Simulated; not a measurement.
Cu(amdMe)(C2H4) (C₆H₁₃CuN₂). Total charge 0; singlet. Geometry PBE-D4/def2-SVP, basis def2-TZVP.

| run | HOMO (eV) | LUMO (eV) |
| --- | --- | --- |
| A | -5.15 | -0.54 |
| B | -4.23 | -1.32 |
| C | -6.41 | 0.57 |
| D | -4.08 | -1.46 |
| E | -4.76 | -0.92 |

HSE06 is defined as in plane-wave codes, on full-range PBE exchange.

Question: The runs used CAM-B3LYP, HSE06, PBE, PBE0, r2SCAN. Estimate which is which.

Answer: A PBE0 (25 % exact exchange); B r2SCAN (0 % exact exchange); C CAM-B3LYP (range-separated); D PBE (0 % exact exchange); E HSE06 (range-separated). Exact exchange lowers occupied and raises empty levels; among semilocal functionals meta-GGAs tend to open the gap a little, and such runs are hard to tell apart. The gap grows from 2.62 eV (PBE) to 6.98 eV (CAM-B3LYP). The restricted singlet is unstable towards broken spin symmetry in Hartree–Fock (as tested in another run); at PBE0-D4/def2-TZVP, r2SCAN-D4/def2-TZVP, CAM-B3LYP-D4/def2-TZVP, PBE-D4/def2-TZVP and others this wasn't settled.

Cost: 5 timed runs behind this (inputs of 22 atoms) took 2.2 to 3 s of wall time each (median 2.4 s), on one NVIDIA H100 GPU, with 2 threads of AMD EPYC 7R13. The hosts and some GPUs were shared, so the times are rough. The program was a development build.
